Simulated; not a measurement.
**Strength of the Sb–Si bond: C2H9SbSi → C2H6Sb + SiH3**

Species: C2H9SbSi `C[CH2][SbH][SiH3]`, singlet; C2H6Sb `C[CH2][SbH]`, doublet; SiH3 `[SiH3]`, doublet. 

Shapes, held fixed at every level: PBE0-D4/def2-TZVP. Flexible molecules stand in one conformer, not always the lowest. Programs: an electronic-structure code. The zero-point and thermal change to 298 K, harmonic and unscaled (PBE0-D4/def2-TZVP), is -10.1 kJ/mol.

(1) Estimate ΔH(298 K) of this reaction.

Results:

(1) The highest level, CCSD(T)/def2-TZVPP, gives ΔH(298 K) = +237.5 kJ/mol; the levels span +211.8 to +243.8. The column of differences is taken from that level and isn't an error. No measured value is set beside it here. Open shells run unrestricted. For atoms past krypton def2 sets carry core potentials with scalar relativity. Outer-core shells of Sb are correlated in most correlated rows, in sets that cover them unevenly. Core time is wall time times threads, on shared x86 and Arm servers, and rough.

```
                level                    kind  ΔH(298 K) (kJ/mol)  less CCSD(T)/def2-TZVPP core time (sum over the molecules)
         MP2/def2-SVP     perturbation theory              +222.5                    -15.0                                  –
  B3LYP-D4/def2-TZVPP           global hybrid              +234.6                     -2.9                               43 s
  BHLYP-D4/def2-TZVPP           global hybrid              +232.3                     -5.2                               39 s
   PBE0-D4/def2-TZVPP           global hybrid              +240.9                     +3.4                               35 s
r2SCAN0-D4/def2-TZVPP           global hybrid              +226.6                    -10.9                               52 s
   wB97M-V/def2-TZVPP  range-separated hybrid              +243.8                     +6.3                            1.8 min
        CCSD/def2-SVP   coupled cluster or CI              +211.8                    -25.7                                  –
   CCSD(T)/def2-TZVPP   coupled cluster or CI              +237.5                      0.0                             30 min
```

Cost: 24 timed runs behind this (inputs of 4 to 13 atoms) took 0.41 s to 4.6 min of wall time each (median 5.5 s), on 2 to 4 threads of AMD EPYC 7R13 or Arm Neoverse V2 (where recorded). Of these: PBE0-D4/def2-TZVPP single point (3 runs), 0.6 to 5.5 s each; BHLYP-D4/def2-TZVPP single point (3 runs), 1.2 to 6 s each; B3LYP-D4/def2-TZVPP single point (3 runs), 0.65 to 5.5 s each; CCSD(T)/def2-SVP single point (3 runs), 0.41 to 11 s each; PBE0-D4/def2-TZVP vibrational analysis (3 runs), 19 s to 3.1 min each; CCSD(T)/def2-TZVPP single point (3 runs), 2.5 s to 4.6 min each. Each time covers all that its run computed. Some hosts were shared with other jobs. The program was a development build.
